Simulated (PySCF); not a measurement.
Isomers of CH4OSi2. Isolated molecules, 0 K electronic values unless said otherwise. One relaxed conformer stands for each flexible species; it need not be the lowest. Strings in code marks are SMILES.

Method: TPSSh-D3(BJ)/def2-TZVP // B3LYP-D3(BJ)/def2-TZVP in PySCF. All candidates: neutral, multiplicity 1. Excitations are Tamm–Dancoff values on a coarser integration grid. The basis has no diffuse functions, so Rydberg states are missing or too high.

| Item | Result |
|---|---|
| S1 excitation (TDA) | 2.87 eV |
| LUMO | -2.81 eV |
| T1 excitation (TDA) | 2.18 eV |

Question: Say which member has these values.
A) `O=[SiH]C=[SiH2]` (O–Si–C–Si torsion 0°)
B) `[SiH3]C1=[SiH]O1`
C) `O=[Si]1C[SiH2]1`
D) `[SiH2]=[Si]1CO1`

Answer: B, `[SiH3]C1=[SiH]O1`. The others give `[SiH2]=[Si]1CO1`: 4.03 eV, -2.91 eV, 1.68 eV; `O=[Si]1C[SiH2]1`: 3.27 eV, -2.77 eV, 2.56 eV; `O=[SiH]C=[SiH2]` (O–Si–C–Si torsion 0°): 3.27 eV, -2.97 eV, 2.60 eV
